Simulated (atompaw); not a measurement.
## Er: PAW (atompaw) pseudisation with LDA (PW92), scalar-relativistic reference atom.

| Property | Result |
| --- | --- |
| Element | erbium (Er) |
| Generator | atompaw 4.2.0.5 |
| Type | PAW |
| Functional | LDA (PW92) |
| Relativity | scalar-relativistic |
| Frozen core | [Kr] 4d10 |
| Valence charge | 22 |
| Reference configuration | 4f12 5s2 5p6 5d0 6s0.5 6p0 (charge +1.5) |
| Partial waves | 5s (bound): rc 1.70 bohr; 6s (bound): rc 2.65 bohr; 5p (bound): rc 2.15 bohr; 6p (bound, empty): rc 2.15 bohr; 5d (bound, empty): rc 2.65 bohr; 5d channel at 1.55 Ry: rc 2.65 bohr; 4f (bound): rc 0.65 bohr; 4f channel at -0.6 Ry: rc 0.65 bohr |
| Local potential | troulliermartins scheme with l = 4 at 0 Ry, radius 2.15 bohr |
| Core correction | smooth core density matched at 1.95 bohr |
| Augmentation charge | sinc compensation charge, radius 2.50 bohr; PAW radius 2.65 bohr; waves and projectors: custom rrkj gramschmidtortho |

Q: Is a potential produced?

A: No. atompaw 4.2.0.5 stopped with "atompaw: The overlap operator has at least one negative eigenvalue!": the overlap operator built from these waves and projectors is not positive definite.

Timing: the atompaw run behind this lasted 20 s of wall time on one thread of Intel Xeon Platinum 8375C. Launch command: `atompaw < Er.input > Er.log`. The host was shared with other jobs.
